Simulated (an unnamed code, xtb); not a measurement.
One start relaxed at several levels (xtb for GFN2-xTB, else the unnamed code in def2-SVP; the unnamed code runs restricted): Si(Ph)(OMe)3, start shape: seesaw, trans C/O.

```xyz
27

C     -2.0322    -0.7316     1.3912
O     -1.5826    -1.4648     0.2896
Si    -0.2879    -1.1092    -0.6285
O     -0.3744     0.0959    -1.7346
C      0.7233     0.7654    -2.3017
O     -0.7906    -2.1747    -1.7500
C     -0.1294    -2.4816    -2.9423
C      0.2954     0.1274     0.6731
C      1.5834     0.1657     1.1999
C      1.9370     1.1042     2.1538
C      1.0068     2.0269     2.6014
C     -0.2794     2.0054     2.0885
C     -0.6262     1.0647     1.1360
H     -2.3630     0.2637     1.0845
H     -2.8701    -1.2731     1.8297
H     -1.2427    -0.6156     2.1382
H      1.3276     1.2453    -1.5285
H      0.3348     1.5222    -2.9840
H      1.3605     0.0692    -2.8517
H      0.8975    -2.8054    -2.7533
H     -0.6808    -3.2867    -3.4288
H     -0.0989    -1.6111    -3.6024
H      2.3105    -0.5522     0.8525
H      2.9421     1.1176     2.5512
H      1.2815     2.7604     3.3461
H     -1.0114     2.7226     2.4322
H     -1.6309     1.0495     0.7381
```
Charge 0, spin multiplicity 1.

Bonds are judged by distance (1.2 times the sum of covalent radii, 1.32 for bridging hydrogen, 1.5 where pieces are held stiffly; atoms across a flat four-ring of two O, N, S or halogen bridges, and doubly bridged s-block atoms, are not joined).

```csv
level,first stationary point,lowering from it (kcal/mol),final structure,point group,C–C bonds (Å),C–O bonds (Å),C–Si bonds (Å),lowest mode (cm⁻¹),"rough cost (core-s, shared machine)"
GFN2-xTB,minimum,0.0,"same bonds, tetrahedral",C1,1.383 to 1.393,1.402 to 1.404,1.888,27,-
PBE,minimum,0.0,"same bonds, tetrahedral",C1,1.403 to 1.415,1.414 to 1.418,1.870,34,3000
B3LYP (VWN5),minimum,0.0,"same bonds, tetrahedral",C1,1.398 to 1.410,1.409 to 1.413,1.867,34,6000
```
